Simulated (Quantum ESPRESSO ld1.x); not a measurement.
The californium ion Cf85+, configuration [Ne] 3s2 3p1. Calculated with ld1.x of Quantum ESPRESSO 7.5: scalar-relativistic Kohn-Sham, revPBE, spin-unpolarised, spherical densities, point nucleus.

Unscreened Slater integrals over Kohn-Sham orbitals (hartree).

| integral | value |
|---|---|
| F0(3p,3p) | 7.0188 |
| F2(3p,3p) | 3.4760 |
| F0(3p,3s) | 7.0774 |
| G1(3p,3s) | 4.5932 |
| F0(3p,2p) | 9.2980 |
| F2(3p,2p) | 2.4375 |
| G0(3p,2p) | 0.99552 |
| G2(3p,2p) | 1.1037 |
| F0(3p,2s) | 9.1530 |
| G1(3p,2s) | 0.80355 |
| F0(3s,3s) | 7.1562 |
| F0(3s,2p) | 9.3096 |
| G1(3s,2p) | 1.0160 |
| F0(3s,2s) | 9.2372 |
| G0(3s,2s) | 0.83046 |
| F0(2p,2p) | 18.747 |
| F2(2p,2p) | 8.7892 |
| F0(2p,2s) | 18.043 |
| G1(2p,2s) | 10.581 |
| F0(2s,2s) | 17.675 |

Derived for the open shells (J is the average intra-shell exchange parameter used in DFT+U). 3p: J = F2/5 = 0.6952 hartree.

The calculation behind this took 0.83 s of wall time on one thread of Intel Xeon at 2.6 GHz. The host was shared with other jobs, which can slow a run.
